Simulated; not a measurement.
A geometry optimisation was started from the structure below. CH9NSi2 (intended: SMILES C[SiH2][SiH2]N), positions of C1 and Si3 exchanged.

```xyz
13

C     -1.1652    -0.7214     0.4756
Si     1.0535    -0.6665     0.2333
Si     1.5923     1.0874    -0.1075
N     -1.9410    -0.1189    -1.0192
H      2.6951     1.1192    -0.2223
H      1.2890     1.7379     0.7384
H      1.1124     1.4466    -1.0409
H      1.4445    -1.5265    -0.8932
H      1.6936    -1.1459     1.4670
H     -1.5523     0.1326     1.6083
H     -1.5959    -2.1040     0.7299
H     -1.6554     0.8802    -1.1248
H     -2.9706    -0.1207    -0.8446
```
Charge 0, spin multiplicity 1.

Task: Does this structure survive relaxation with PBE0/def2-TZVP, restricted as run, and what comes out?

Result: After 14 energy evaluations the energy has fallen by 1323.1 kJ/mol and it ends as an isomer of the intended molecule, SMILES NC[SiH2][SiH3]. No atom migrates: the exchange had already put the atoms in this order, and the bonds relax to their normal lengths. Against the start: Newly counted as bonds: C1–N4 (1.79 → 1.46 Å), C1–H10 (1.47 → 1.10 Å), C1–H11 (1.47 → 1.10 Å). The end point (C1): minimum.

Final geometry:
```xyz
13

C     -1.1750    -0.7688     0.4300
Si     0.7095    -0.8371     0.2819
Si     1.6208     1.2801    -0.1524
N     -1.7790    -0.2604    -0.7949
H      3.0889     1.1913    -0.3764
H      1.3747     2.1994     0.9938
H      1.0035     1.8911    -1.3636
H      1.1087    -1.7742    -0.8032
H      1.2783    -1.3354     1.5676
H     -1.4439    -0.2195     1.3464
H     -1.5087    -1.8010     0.5828
H     -1.4885     0.6909    -0.9810
H     -2.7893    -0.2563    -0.7311
```

Another start of this set ends 125.4 kJ/mol lower at this level (the intended structure, SMILES C[SiH2][SiH2]N; C1). Bonds are judged by distance (1.2 times the sum of covalent radii, 1.32 for bridging hydrogen, 1.5 where pieces are held stiffly; atoms across a flat four-ring of two O, N, S or halogen bridges, and doubly bridged s-block atoms, are not joined).
